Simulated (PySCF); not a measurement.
Broadened absorption spectrum of C7H6N2

C7H6N2.
Z-matrix (Å and degrees, PBE0-D3(BJ)/def2-SVP geometry), rows numbered from 1:
```
C 
C   1  1.4225
C   2  1.3651  1  120.32
N   3  1.3673  2  119.38  1    -0.02
C   4  1.3715  3  131.27  2  -179.91
C   5  1.3821  4  105.09  3   179.96
N   6  1.3531  5  112.02  4    -0.01
C   7  1.3235  6  105.41  5    -0.00
C   1  1.3718  2  120.24  3    -0.01
H   1  1.0917  2  119.54  3  -179.99
H   2  1.0906  1  120.69  3   179.98
H   3  1.0908  2  123.95  1   179.99
H   5  1.0865  4  122.26  3    -0.03
H   6  1.0904  5  126.46  4  -179.99
H   9  1.0903  1  122.69  2  -180.00
```

Level of theory: TDDFT wB97X-D/def2-SVPD, vertical, gas phase, core orbitals frozen in the response in PySCF.

Each state is given a Gaussian of 0.25 eV full width at half maximum, with ε(max) = 2.175×10⁸ f / Δν̃ (Δν̃ the width in cm⁻¹). The cross-section is σ = 3.8235×10⁻²¹ ε cm², given in Mb (10⁻¹⁸ cm²). The width is an assumption, not a result. The curve ends short of the highest state used, and states not computed would add to its high-energy end.

```
E (eV)  σ (Mb)
  4.06    0.06
  4.15    0.79
  4.24    5.44
  4.32   16.61
  4.41   29.56
  4.50   25.65
  4.59   10.84
  4.67    2.77
  4.76    0.45
  4.85    0.97
  4.94    2.98
  5.02    4.50
  5.11    3.64
  5.20    1.43
  5.29    0.27
  5.37    0.03
  5.46    0.00
  5.55    0.00
  5.64    0.00
  5.72    0.11
  5.81    2.11
  5.90   20.16
  5.99   94.92
  6.07  206.40
  6.16  251.88
  6.25  155.36
  6.34   72.75
  6.42   77.31
  6.51   95.06
  6.60   63.18
```

Task: Where are the band maxima, and which computed states make them?

Result: 279 nm (4.44 eV), ε about 8000, made up of S1 (100%); 246 nm (5.04 eV), ε about 1200, made up of S2 (100%); 202 nm (6.14 eV), ε about 67000, made up of S4 (100%); 191 nm (6.50 eV), ε about 25000, made up of S6 (99%) (ε in L mol⁻¹ cm⁻¹; maxima over ε = 5, shares over 10%). The states used: S1 4.44 eV (f 0.074); S2 5.04 eV (f 0.011); S3 5.99 eV (f 0.0004); S4 6.14 eV (f 0.619); S5 6.29 eV (f 0.0038); S6 6.50 eV (f 0.229); S7 6.69 eV (f 0.0007); S8 6.99 eV (f 0.012); S9 7.11 eV (f 0.016); S10 7.20 eV (f 0.161).

Task: On this curve, what absorbance would a 10⁻³ mol/L sample give at 193 nm over a 1 cm path?

Result: 193 nm is 6.424 eV, where ε is about 21000 L mol⁻¹ cm⁻¹, so A = ε c l ≈ 21 (Beer–Lambert, with the gas-phase spectrum and the assumed width).

Task: What would ε be at 6.14 eV, the highest of these maxima, with half the width (0.125 eV)?

Result: About 134000 L mol⁻¹ cm⁻¹ against 67000, a factor of about 1.99; a lone state at its own centre would give exactly 2.

Task: Coming from long wavelengths, where does ε first pass 100 L mol⁻¹ cm⁻¹?

Result: At about 301 nm (4.12 eV), 0.31 eV below S1.

The vertical ionisation energy (ΔSCF) is 8.03 eV, 0.83 eV above S10.

The run took 2.5 min on one thread of an Arm Neoverse V1, on a shared host.
